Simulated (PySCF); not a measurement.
## NQR parameters of Tc(CHO)(CO)5 (O=[CH][Tc](<-[C-]#[O+])(<-[C-]#[O+])(<-[C-]#[O+])(<-[C-]#[O+])<-[C-]#[O+], C$_{6}$HO$_{6}$Tc)

Geometry (Å), atoms numbered from 1 in this order:
```xyz
14

Tc    0.0230    0.0056   -0.3090
C    -0.0390   -0.0447    1.8954
O    -1.0422   -0.1273    2.5518
H     0.9480    0.0062    2.4407
C     0.0087    0.0373   -2.2908
O    -0.0067    0.0538   -3.4324
C     2.0014    0.0521   -0.2284
O     3.1377    0.0761   -0.1499
C    -1.9710   -0.0417   -0.1824
O    -3.1016   -0.0654   -0.0844
C    -0.0368    1.9778   -0.0829
O    -0.0746    3.1047    0.0817
C     0.0585   -1.9732   -0.1482
O     0.0752   -3.1050   -0.0180
```

Level of theory for the field gradients with picture change: PBE0/pcSseg-1 (x2c-TZVPall-2c with s functions decontracted on Tc), 2c X2C, spin–orbit coupling included (SNSO), isolated molecule, finite nuclei, PBE0-D3(BJ)/def2-SVP geometry (PySCF 2.14.0).

Quadrupole moments (barn): 99Tc -0.129, 17O -0.02558. Density functionals give field gradients at transition metals only roughly, most of all for d10 centres.

Q: Give Vzz, the asymmetry η and eQq/h.

A: 
```
nucleus           atoms  Vzz (au)     η  eQq/h (MHz)
   99Tc             Tc1    -0.929  0.16         28.1
    17O              O3    -1.861  0.58        11.18
    17O              O6    -0.271  0.05         1.63
    17O  O8/O10/O12/O14    -0.303  0.51         1.82
```

Q: What do the heavy atoms' gradients become without picture change?

A: 
```json
{"atoms": "Tc1", "with picture change": "-0.929", "without": "-0.921"}
```

Vzz in au. Without picture change the untransformed operator acts on decoupled orbitals, whose amplitude near the nucleus is too large, though p and d parts of opposite sign can make the total fall.

Run time: the PySCF run behind this (14 atoms in its input) took 14 min (wall time) on one thread of Arm Neoverse V1, with a peak memory of 2.2 GiB. The host was shared with other jobs, which can slow a run.
